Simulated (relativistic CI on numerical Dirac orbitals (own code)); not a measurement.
## Calculated levels, Cn LXXIV

Calculated at this level of theory: Dirac-Coulomb-Breit CI, KLI orbitals optimised for each configuration, a model potential for QED, unscaled Slater integrals (own radial code, finite nucleus).

Configurations in the expansion (outside the closed core [Ar] 3d10): 4s²4p⁶4d³, 4s²4p⁶4d²4f, 4s²4p⁵4d⁴, 4s²4p⁵4d³4f, 4s4p⁶4d⁴, 4s4p⁶4d³4f, 4s²4p⁶4d4f5s, 4s²4p⁶4d²5s, 4s²4p⁶4d²5p, 4s²4p⁵4d³5s, 4s²4p⁶4d²5f, 4s²4p⁶4d5s5p, 4s4p⁶4d²4f5s, 4p⁶4d⁴4f, 4s²4p⁶4d²6s, 4s²4p⁶4d²6p, 4s²4p⁶4d²6f, 4s²4p⁶4d²7p, 4s²4p⁶4d4f², 4s²4p⁶4f³, 4s²4p⁵4d4f³, 4s4p⁶4d4f³, 4s²4p⁶4f²5s, 4p⁶4d⁵, 4p⁵4d⁶, 4p⁵4d⁵4f, 4s²4p⁶4d5s², 4s²4p⁶4f5s², 4s²4p⁵4d4f5s², 4s4p⁶4d4f5s². Double excitations out of closed p, d and f shells are left out; levels of such configurations are missing from the list, as are those of other unlisted configurations, and high levels can miss mixing partners. These lack a partner that the ground configuration has and come out too high: 4s²4p⁶4d²5p, 4s²4p⁵4d³5s, 4s²4p⁶4d²5f, 4s²4p⁶4d²6s, 4s²4p⁶4d²6p.

The lowest level is 4s²4p⁶4d³ ²D3/2, with 44 % of that term; Hund's rules for 4s²4p⁶4d³ give ⁴F with J = 3/2, of which the calculation keeps J, while another term leads.

```csv
No.,Configuration,Term,J,E (eV),%,Next component (%),Lifetime (s),jj configuration (%)
1,4s²4p⁶4d³,²D,3/2,0.000,44,37 ⁴F,,4d3/2^3 (99)
2,4s²4p⁶4d³,⁴F,5/2,153.242,77,20 ²D,2.58e-08,4d3/2^2 4d5/2 (99)
3,4s²4p⁶4d³,⁴P,3/2,157.058,37,35 ⁴F,3.34e-08,4d3/2^2 4d5/2 (99)
4,4s²4p⁶4d³,²H,9/2,160.431,51,40 ²G,,4d3/2^2 4d5/2 (99)
5,4s²4p⁶4d³,²G,7/2,161.145,50,26 ²F,1.17e-05,4d3/2^2 4d5/2 (99)
6,4s²4p⁶4d³,⁴P,1/2,161.245,55,45 ²P,9.02e-08,4d3/2^2 4d5/2 (99)
7,4s²4p⁶4d³,²D,5/2,179.202,54,25 ²F,4.47e-07,4d3/2^2 4d5/2 (99)
8,4s²4p⁶4d³,⁴F,7/2,312.736,74,23 ²G,1.58e-08,4d3/2 4d5/2^2 (99)
9,4s²4p⁶4d³,⁴F,9/2,316.717,46,39 ²H,2.64e-08,4d3/2 4d5/2^2 (99)
10,4s²4p⁵4d⁴,²P°,3/2,318.305,20,19 ⁴D°,2.16e-11,4p3/2^3 4d3/2^4 (99)
11,4s²4p⁶4d³,⁴P,3/2,320.030,39,35 ²D,1.50e-08,4d3/2 4d5/2^2 (99)
12,4s²4p⁶4d³,⁴P,5/2,322.077,50,29 ²D,2.46e-08,4d3/2 4d5/2^2 (99)
13,4s²4p⁶4d³,²P,1/2,322.358,55,45 ⁴P,2.16e-08,4d3/2 4d5/2^2 (99)
14,4s²4p⁶4d³,²H,11/2,323.330,99,,7.17e-08,4d3/2 4d5/2^2 (99)
15,4s²4p⁶4d³,²F,7/2,329.533,72,26 ²G,5.64e-08,4d3/2 4d5/2^2 (99)
16,4s²4p⁶4d³,²F,5/2,330.245,47,40 ²D,4.25e-08,4d3/2 4d5/2^2 (99)
17,4s²4p⁶4d³,²D,3/2,345.434,86,10 ²P,3.56e-08,4d3/2 4d5/2^2 (99)
18,4s²4p⁵4d⁴,⁴D°,5/2,465.491,30,20 ⁶D°,2.41e-11,4p3/2^3 4d3/2^3 4d5/2 (99)
19,4s²4p⁵4d⁴,⁴P°,1/2,472.030,27,26 ²P°,1.35e-11,4p3/2^3 4d3/2^3 4d5/2 (99)
20,4s²4p⁵4d⁴,²D°,3/2,472.932,26,21 ⁴F°,2.76e-11,4p3/2^3 4d3/2^3 4d5/2 (99)
21,4s²4p⁵4d⁴,²F°,7/2,473.201,26,22 ⁴D°,2.90e-11,4p3/2^3 4d3/2^3 4d5/2 (98)
22,4s²4p⁵4d⁴,⁴F°,9/2,473.378,26,23 ²G°,2.92e-11,4p3/2^3 4d3/2^3 4d5/2 (99)
23,4s²4p⁶4d³,²G,9/2,476.553,45,44 ⁴F,1.43e-08,4d5/2^3 (99)
24,4s²4p⁵4d⁴,²H°,11/2,476.956,31,29 ⁴G°,5.49e-11,4p3/2^3 4d3/2^3 4d5/2 (99)
25,4s²4p⁵4d⁴,²F°,7/2,479.424,21,21 ²G°,1.72e-11,4p3/2^3 4d3/2^3 4d5/2 (98)
26,4s²4p⁵4d⁴,²F°,5/2,482.927,25,23 ²D°,1.49e-11,4p3/2^3 4d3/2^3 4d5/2 (97)
27,4s²4p⁶4d³,²P,3/2,486.213,47,34 ²D,1.40e-08,4d5/2^3 (99)
28,4s²4p⁵4d⁴,⁴D°,3/2,487.572,20,17 ²D°,1.58e-11,4p3/2^3 4d3/2^3 4d5/2 (98)
29,4s²4p⁵4d⁴,⁴D°,5/2,488.724,21,18 ²D°,8.41e-12,4p3/2^3 4d3/2^3 4d5/2 (95)
30,4s²4p⁵4d⁴,²G°,9/2,491.056,33,20 ²H°,4.54e-11,4p3/2^3 4d3/2^3 4d5/2 (99)
```

Energies count from the lowest computed level; ° marks odd parity; lifetimes are radiative, by E1, M1, E2, M2, E3 decay to levels of this space only; some are left blank where a channel outside the calculation adds to the decay or the decay crosses a small, uncertain gap. Filled j subshells are mostly left out of the jj labels.

The mean weight of the leading LS term, summed over parents, in these 30 levels is 44 %, and that of the leading jj configuration (from the same eigenvectors) 99 %, so jj coupling describes them better and the LS labels are nominal.

At this charge energies of transitions that change n are usually good to better than 1 %, and those within a shell (Δn = 0) to a few per cent.

LS names give the leading component of a level, which can be under half, so a name can repeat, a term be missing and a line seem to break the LS rules.

The run behind this took 9 s on one thread of Intel Xeon 6975P-C (Granite Rapids). The host was shared with other jobs.
